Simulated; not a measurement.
Q: The californium ion Cf7+ is in [Rn] 5f5. Method: scalar-relativistic Kohn-Sham, LDA (Slater exchange, Perdew-Wang correlation), spin-polarised, spherical densities, finite nucleus; Fermi nuclear charge, rms radius of each element as measured or else 0.836 A^(1/3) + 0.57 fm; computed with a radial shooting solver on a logarithmic mesh with Libxc functionals. Open shells are filled with parallel spins first. One electron is removed from 6s, 5f, 6p, 5d in turn, with full relaxation. Which removal costs least, and what does each cost?

A: 5f 116.09 eV; 6p 119.02 eV; 6s 158.50 eV; 5d 242.70 eV. The 5f electron leaves first.

Time and hardware: 5 timed runs behind this needed 0.43 to 0.46 s of wall time each (median 0.45 s), on one thread (processor not recorded).
